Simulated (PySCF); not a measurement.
Run record: EPR job, `N#CC1=C(F)OC[CH]1` [radical].

Computed with UKS B3LYP, pcH-1 on C F H N O, non-relativistic, mean-field spin-orbit, GIAO (PySCF 2.14.0). Geometry: GFN2-xTB. A driver script takes a list of jobs; this job's settings line and coordinates (Å) are shown.

Command:
```bash
OMP_NUM_THREADS=1 python probes_run.py task.json out
```

Input:
```
{"job": {"kind": "epr", "basis": "pcH-1"}, "charge": 0, "multiplicity": 2}
N      3.257731    -0.165907    -0.779754
C      2.148944    -0.060528    -0.514601
C      0.784088     0.050578    -0.188174
C      0.086531     1.233080    -0.005765
F      0.508742     2.479017    -0.090557
O     -1.210106     1.054383     0.301012
C     -1.440590    -0.353331     0.336125
C     -0.127307    -0.983995     0.014402
H     -1.819833    -0.619465     1.334669
H     -2.231083    -0.595333    -0.390767
H      0.048308    -2.035831    -0.042553
```

Q: Give the output.

A: 
```
UKS, coarse grid
  cycle   1  E = -421.93398737  |g| = 5.96e-01
  cycle   2  E = -421.51048827  |g| = 1.18e+00
  cycle   3  E = -422.06610446  |g| = 1.79e-01
  cycle   4  E = -422.07503414  |g| = 1.04e-01
  cycle   5  E = -422.07943643  |g| = 2.58e-02
  cycle   6  E = -422.07976876  |g| = 7.96e-03
  cycle   7  E = -422.07981969  |g| = 6.02e-03
  cycle   8  E = -422.07984720  |g| = 2.31e-03
  cycle   9  E = -422.07985338  |g| = 1.31e-03
  cycle  10  E = -422.07985570  |g| = 4.66e-04
UKS, final grid
  cycle   1  E = -422.07985115  |g| = 6.32e-04
  cycle   2  E = -422.07985100  |g| = 1.05e-03
  cycle   3  E = -422.07985137  |g| = 1.23e-04
  cycle   4  E = -422.07985138  |g| = 1.12e-04
  cycle   5  E = -422.07985140  |g| = 7.86e-05
  cycle   6  E = -422.07985140  |g| = 1.51e-05
E = -422.07985140 Eh   <S^2> = 0.7702 (exact 0.7500)
g shifts (ppm)      1          2          3
  rmc          -192       -192       -192
  gc              0         42         41
  oz_so         -77       1555       1960
  total        -269       1405       1809
hyperfine (MHz)  atom isotope    a_iso     a_fc   dipolar eigenvalues
    0   14N      -0.79      -0.79     -2.39      0.60      1.79
    1   13C       6.56       6.56     -1.50     -0.29      1.79
    2   13C     -42.59     -42.59    -17.22      7.52      9.70
    3   13C      42.77      42.77    -39.78    -38.85     78.62
    4   19F      67.04      67.04   -116.79    -94.75    211.54
    5   17O     -12.34     -12.34    -36.09     16.88     19.21
    6   13C     -33.85     -33.85     -0.65      0.11      0.55
    7   13C      61.72      61.72    -58.28    -56.90    115.18
    8    1H     120.17     120.17     -3.77     -1.78      5.55
    9    1H     120.22     120.22     -3.77     -1.78      5.55
   10    1H     -49.22     -49.22    -28.51      0.15     28.36
```

rmc, gc and oz_so are the mass-correction, gauge-correction and orbital-Zeeman/spin–orbit parts of the g shift along its three principal axes; a_iso is the isotropic hyperfine coupling and a_fc its Fermi-contact part. Atoms in this output count from 0.

Q: Get g_iso from the total shifts.

A: Their mean is 982 ppm; added to g_e = 2.002319 it gives 2.00330.

Q: How far is ⟨S²⟩ from the pure-spin value?

A: S = 0.5 gives S(S+1) = 0.75; the run has 0.7702, 0.0202 more.

Summary of the converged run: ⟨S²⟩ 0.770; g_iso 2.0033.

Geometry: GFN2-xTB; no solvent, vibrations or thermal averaging.

Q: How long does this job take on an Arm Neoverse V1 with one thread, on a shared host? And the peak memory of the process?

A: About 52 s (density and orbital grids were written too), with 0.88 GiB resident at the peak, the Python interpreter and its libraries included.
Labels such as C1 count atoms from 1, the log's own numbers from 0.
